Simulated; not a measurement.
# What each rung costs, and what it gives

Saddle point of C₂H₇AlF₂, singlet (C₂H₆AlF ([CH3][Al]([CH3])[F]) + HF → CH₃AlF₂ ([CH3][Al]([F])[F]) + CH₄; bonds formed: C2–H5; dative contacts that become bonds: Al1–F6; bonds broken: Al1–C2, H5–F6), PBE0-D4/def2-TZVP structure:

```
atom    x (Å)    y (Å)    z (Å)
 Al1  -0.4918   0.4193   0.2177
  C2   1.4375   0.0209   0.7595
  C3  -1.1191  -0.0352  -1.5555
  F4  -1.0822   1.7643   0.9852
  H5   0.2195  -0.8481   1.4389
  F6  -0.7964  -1.0360   1.4726
  H7   1.8234  -0.5873   1.5940
  H8   1.8093   1.0253   0.9870
  H9   1.9532  -0.3558  -0.1275
 H10  -0.7595   0.6824  -2.2994
 H11  -0.7824  -1.0272  -1.8690
 H12  -2.2115  -0.0224  -1.6035
```

Barriers are electronic and count from the start structure reached by relaxing down the imaginary mode.

Basis: as named in each row; cores frozen in the correlated methods. B3LYP uses VWN-RPA correlation. Extrapolation: Hartree–Fock as exp(−7.88 √X), correlation as X^−2.97.

Times are rough, for one single point on 8 threads of a shared host (Arm Neoverse V1).

The estimate by CCSD(T) at an estimated basis limit (MP2 extrapolated from triple and quadruple zeta, plus CCSD(T) − MP2 in triple zeta) is 32.6 kJ/mol.

| method | basis | time (s) | barrier (kJ/mol) | method less estimate |
| --- | --- | --- | --- | --- |
| HF | STO-3G | under 1 | 107.7 | 75.1 |
| PBE-D4 | STO-3G | under 1 | 60.8 | 28.2 |
| SPW92 | def2-SVP | under 1 | 14.5 | -18.1 |
| B3LYP-D4 | 6-31G | under 1 | 56.0 | 23.4 |
| PBE0-D4 | def2-SVP | under 1 | 29.7 | -2.8 |
| PBE-D4 | def2-SVP | under 1 | 22.5 | -10.1 |
| SPW92 | def2-TZVPP | under 1 | 12.1 | -20.5 |
| PBE-D4 | def2-TZVPP | 1 | 19.5 | -13.1 |
| BLYP-D4 | def2-TZVPP | 1 | 25.8 | -6.8 |
| B3LYP-D4 | def2-TZVPP | 2 | 29.7 | -2.9 |
| BHLYP-D4 | def2-TZVPP | 2 | 37.1 | 4.5 |
| PBE0-D4 | def2-TZVPP | 2 | 25.0 | -7.6 |
| CAM-B3LYP-D4 | def2-TZVPP | 2 | 30.7 | -1.9 |
| wB97M-V | def2-SVP | 2 | 34.4 | 1.8 |
| r2SCAN-D4 | def2-TZVPP | 2 | 21.5 | -11.1 |
| r2SCAN0-D4 | def2-TZVPP | 3 | 26.0 | -6.6 |
| B2PLYP | def2-TZVPP | 3 | 31.3 | -1.2 |
| PBE-QIDH | def2-TZVPP | 3 | 29.0 | -3.6 |
| RPA on PBE | def2-TZVPP | 3 | 32.6 | 0.0 |
| CCSD(T) | def2-SVP | 3 | 41.4 | 8.9 |
| wB97X-V | def2-TZVPP | 4 | 30.0 | -2.6 |
| wB97M-V | def2-TZVPP | 5 | 30.7 | -1.9 |
| B97M-V | def2-TZVPP | 6 | 32.2 | -0.3 |
| MP2 | def2-QZVPP | 13 | 28.8 | -3.8 |
| CCSD(T) | def2-TZVPP | 120 | 32.7 | 0.1 |

All methods are single points on the PBE0-D4 structures.

T1 diagnostic: at most 0.012.

Labels in which every atom is bracketed show which atoms are joined, not bond orders.
